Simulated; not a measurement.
Results of a calculation; reference values are marked as such.
Species: Fr V. Configuration: [Hg] 6p3.

Level of theory: scalar-relativistic Kohn-Sham, BLYP, spin-polarised, spherical densities, point nucleus; open shells are filled with parallel spins first (spin-orbit coupling, left out, can overturn this in heavy ions) (a radial shooting solver on a logarithmic mesh with Libxc functionals).

Energy parts (hartree):
part                       energy
total                 -24256.1766
kinetic                27952.6301
electron-nucleus      -60830.1133
Hartree                 9049.0979
exchange-correlation    -427.7913

Orbitals (lengths in bohr, moments of r in powers of bohr; r(max) is where P^2 peaks):
| orbital | occ. | eigenvalue (hartree) | <r^2> | <1/r> | <r^4> | r(max) |
|---|---|---|---|---|---|---|
| 1s up | 1 | -3728.967 | 0.0003050 | 111.6 | 2.615e-07 | 0.008941 |
| 1s down | 1 | -3728.964 | 0.0003050 | 111.6 | 2.615e-07 | 0.008941 |
| 2s up | 1 | -683.3896 | 0.004593 | 26.25 | 0.00003680 | 0.05249 |
| 2s down | 1 | -683.3879 | 0.004593 | 26.25 | 0.00003680 | 0.05249 |
| 2p up | 3 | -577.6396 | 0.004005 | 22.50 | 0.00003193 | 0.04426 |
| 2p down | 3 | -577.6368 | 0.004005 | 22.50 | 0.00003193 | 0.04426 |
| 3s up | 1 | -169.6879 | 0.02945 | 9.709 | 0.001307 | 0.1482 |
| 3s down | 1 | -169.6856 | 0.02945 | 9.709 | 0.001307 | 0.1482 |
| 3p up | 3 | -139.9008 | 0.03102 | 8.639 | 0.001506 | 0.1497 |
| 3p down | 3 | -139.8983 | 0.03102 | 8.639 | 0.001506 | 0.1497 |
| 3d up | 5 | -111.8927 | 0.02575 | 8.065 | 0.001158 | 0.1221 |
| 3d down | 5 | -111.8903 | 0.02575 | 8.065 | 0.001158 | 0.1221 |
| 4s up | 1 | -42.17363 | 0.1382 | 4.212 | 0.02741 | 0.3314 |
| 4s down | 1 | -42.16980 | 0.1382 | 4.212 | 0.02740 | 0.3315 |
| 4p up | 3 | -32.42896 | 0.1598 | 3.747 | 0.03738 | 0.3519 |
| 4p down | 3 | -32.42494 | 0.1597 | 3.747 | 0.03737 | 0.3519 |
| 4d up | 5 | -21.89578 | 0.1764 | 3.380 | 0.04837 | 0.3561 |
| 4d down | 5 | -21.89133 | 0.1764 | 3.381 | 0.04834 | 0.3561 |
| 4f up | 7 | -10.46100 | 0.1863 | 3.019 | 0.06415 | 0.3141 |
| 4f down | 7 | -10.45618 | 0.1862 | 3.020 | 0.06409 | 0.3141 |
| 5s up | 1 | -9.63257 | 0.6272 | 1.844 | 0.5564 | 0.7032 |
| 5s down | 1 | -9.62215 | 0.6271 | 1.844 | 0.5557 | 0.7033 |
| 5p up | 3 | -6.75068 | 0.8052 | 1.591 | 0.9381 | 0.7819 |
| 5p down | 3 | -6.74019 | 0.8034 | 1.592 | 0.9316 | 0.7821 |
| 5d up | 5 | -3.58517 | 1.207 | 1.277 | 2.259 | 0.9060 |
| 5d down | 5 | -3.56645 | 1.192 | 1.283 | 2.189 | 0.9053 |
| 6s up | 1 | -2.45097 | 3.155 | 0.7715 | 14.02 | 1.553 |
| 6s down | 1 | -2.37581 | 3.132 | 0.7788 | 13.94 | 1.540 |
| 6p up | 3 | -1.77036 | 4.484 | 0.6373 | 28.54 | 1.838 |
| 6p down | 0 | -1.68853 | 4.568 | 0.6346 | 30.03 | 1.832 |

The highest occupied level is 6p up at -48.174 eV. The density falls to 0.001 e/bohr^3 at r = 3.56 bohr. Summed over all electrons, <r^2> = 43.96 bohr^2, which gives a Langevin (diamagnetic) susceptibility term of -34.8 x 10^-6 cm^3/mol. Spin moment in Bohr magnetons: 3.

Time and hardware: the run behind this took 0.44 s of wall time on one thread (processor not recorded).
